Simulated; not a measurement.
Input (LC-wPBE/def2-TZVPD):

Input:
```yaml
crystal:
  periodic: [false, false, false]
  atoms:
    - {symbol: B, position_ang: [0.00005098, 0.01358406, 0.82045483]}
    - {symbol: B, position_ang: [-0.00005098, -0.01358406, -0.82045483]}
    - {symbol: H, position_ang: [1.01557123, 0.03272412, 1.49609666]}
    - {symbol: H, position_ang: [-1.01538528, 0.01682331, 1.49648612]}
    - {symbol: H, position_ang: [1.01538528, -0.01682331, -1.49648612]}
    - {symbol: H, position_ang: [-1.01557123, -0.03272412, -1.49609666]}
basis:
  gaussian:
    orbitals: def2-TZVPD
hamiltonian:
  xc: {name: LC-wPBE}
total_charge: -1
magnetization: {spin_polarized: true, initial_magnetization: 1}
output: {forces: true}
```

Output:

```
Functional definition: LC-wPBE
integrals: 0.02 GiB planned
534 factors; their error is unknown
integrals: 0.05 GiB planned
344 factors; integrals over basis functions are off by at most 1.9e-5 eV
mean field: 0.37 GiB planned
mean field evaluation 1: about -1415.5160 eV, gradient 7.1e0 eV
mean field evaluation 2: about -1415.9587 eV, gradient 1.8e0 eV
mean field evaluation 4: about -1415.9972 eV, gradient 1.3e-1 eV
mean field evaluation 8: about -1415.9841 eV, gradient 2.0e-2 eV
mean field evaluation 16: about -1415.9841 eV, gradient 4.0e-5 eV
mean field -1415.98409882 eV, -52.0364558433 hartree, gradient 4.0e-5 eV, S^2 0.754362; 0 other end points of the search recorded, 0 dependent functions left out
the calculation of the forces begins
reference -1415.98409883 eV, -52.0364558436 hartree; 8, 7 occupied and 102, 103 virtual orbitals, 534 factors
Total energy: -1415.98409883 eV, -52.0364558436 hartree
Atom 0 at     0.000051     0.013584     0.820455 Å, force    -0.000015    -0.003998    -0.241497 eV/Å
Atom 1 at    -0.000051    -0.013584    -0.820455 Å, force     0.000015     0.003998     0.241497 eV/Å
Atom 2 at     1.015571     0.032724     1.496097 Å, force     0.051574     0.000820     0.025129 eV/Å
Atom 3 at    -1.015385     0.016823     1.496486 Å, force    -0.051571     0.000012     0.025149 eV/Å
Atom 4 at     1.015385    -0.016823    -1.496486 Å, force     0.051571    -0.000012    -0.025149 eV/Å
Atom 5 at    -1.015571    -0.032724    -1.496097 Å, force    -0.051574    -0.000820    -0.025129 eV/Å
Dipole moment:    -0.000000    -0.000000    -0.000000 e Å
```

It need not be the lowest isomer of its formula.
